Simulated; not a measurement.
`C[CH]([SiH3])[SnH3]` + HI → `[SnH3][I]` + `CC[SiH3]`  (ligand exchange at the Sn–C bond)

Computed with an electronic-structure code on PBE0-D4/def2-TZVP structures; ΔE is electronic, products minus reactants. CCSD(T)/CBS adds triple-zeta CCSD(T) − MP2 to the extrapolated MP2 energy (def2 sets, frozen cores). Functionals use def2-TZVPP. B3LYP here is the variant with VWN-RPA as its local correlation; programs differ in this. Elements past krypton have def2 core potentials. For I, Sn outer-core shells are correlated without core-valence functions, which leaves a few kJ/mol of doubt a bond.

```tsv
level	ΔE (kJ/mol)	difference from CCSD(T)/CBS
PBE-D4	-127.1	0.9
r2SCAN-D4	-133.9	-5.9
PBE0-D4	-133.0	-5.0
B3LYP-D4	-132.2	-4.2
ωB97X-V	-131.6	-3.6
ωB97M-V	-130.0	-2.0
B2PLYP	-134.9	-6.9
PBE	-133.6	-5.6
r2SCAN	-135.8	-7.8
PBE0	-138.8	-10.8
B3LYP	-142.4	-14.4
HF/def2-TZVPP	-160.4	-32.4
MP2/def2-TZVPP	-120.3	7.7
SCS-MP2/def2-TZVPP	-123.1	4.9
CCSD/def2-TZVPP	-121.7	6.3
CCSD(T)/def2-TZVPP	-117.0	11.0
HF/def2-QZVPP	-161.3	-33.3
MP2/def2-QZVPP	-126.9	1.1
SCS-MP2/def2-QZVPP	-129.6	-1.6
HF/CBS(def2)	-161.5	-33.5
MP2/CBS(def2)	-131.3	-3.3
CCSD/CBS(def2)	-132.7	-4.7
CCSD(T)/CBS	-128.0	0
```

Largest T1 diagnostic among the species: 0.012.

From PBE to PBE0 (25 % exact exchange), in def2-TZVPP and without D4, ΔE moves by −5.2 kJ/mol. The D4 term adds +10.3 kJ/mol with B3LYP and +5.8 kJ/mol with PBE0; it sums over pairs of atoms, weighted by their polarisabilities, and B3LYP, whose exchange is more repulsive, gets the larger term. In def2-TZVPP, CCSD(T) changes the Hartree–Fock value by +43.4 kJ/mol (the triples alone add +4.7 kJ/mol) and MP2 changes it by +40.2 kJ/mol.

CCSD(T)/CBS has its own doubt, a few kJ/mol and more with outer-core shells, so smaller differences from it don't rank the levels.

Wall times of runs on species here (2 to 14 atoms): PBE0-D4/def2-TZVPP single point (4 runs), 0.35 to 3 s each on 2 to 4 threads, plus one NVIDIA H100 GPU for one of the runs; PBE0-D4/def2-TZVP vibrational analysis (3 runs), 3.6 s to 1.7 min each on 2 to 4 threads. They ran on AMD EPYC 7R13 or Arm Neoverse V1 (where recorded). Some hosts and some GPUs were shared with other jobs. The program was a development build.
